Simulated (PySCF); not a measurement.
**Radial density of Fr⁶⁶⁺ (francium, charge +66)**

UHF, [Ar] 3d3, high-spin 4F determinant. Calculation: PySCF 2.14, in an uncontracted even-tempered set (17 s from 20 bohr⁻², ratio 2.5; 13 p from 26 bohr⁻², ratio 2.5; 7 d from 26 bohr⁻², ratio 2.5; 4 f from 92 bohr⁻², ratio 2.7; 3 g from 140 bohr⁻², ratio 2.7); the spin-free X2C one-electron Hamiltonian (Gaussian nucleus).

```json
{"r (bohr)": "0.0120", "4πr²ρ (e/bohr)": "121.2", "4πr²(ρα − ρβ)": "0.0093"}
{"r (bohr)": "0.0202", "4πr²ρ (e/bohr)": "107.4", "4πr²(ρα − ρβ)": "0.1452"}
{"r (bohr)": "0.0340", "4πr²ρ (e/bohr)": "145.4", "4πr²(ρα − ρβ)": "1.3789"}
{"r (bohr)": "0.0573", "4πr²ρ (e/bohr)": "134.6", "4πr²(ρα − ρβ)": "8.0837"}
{"r (bohr)": "0.0963", "4πr²ρ (e/bohr)": "78.85", "4πr²(ρα − ρβ)": "21.9962"}
{"r (bohr)": "0.162", "4πr²ρ (e/bohr)": "78.34", "4πr²(ρα − ρβ)": "16.7291"}
{"r (bohr)": "0.272", "4πr²ρ (e/bohr)": "7.976", "4πr²(ρα − ρβ)": "1.4690"}
{"r (bohr)": "0.458", "4πr²ρ (e/bohr)": "0.03130", "4πr²(ρα − ρβ)": "0.0071"}
```

Densities and radii are taken from the X2C orbitals without a picture-change correction, which distorts them close to the nucleus.

Spin-orbit coupling is strong in this species (close to jj coupling), so the high-spin LS determinant is a model state, not a physical level.
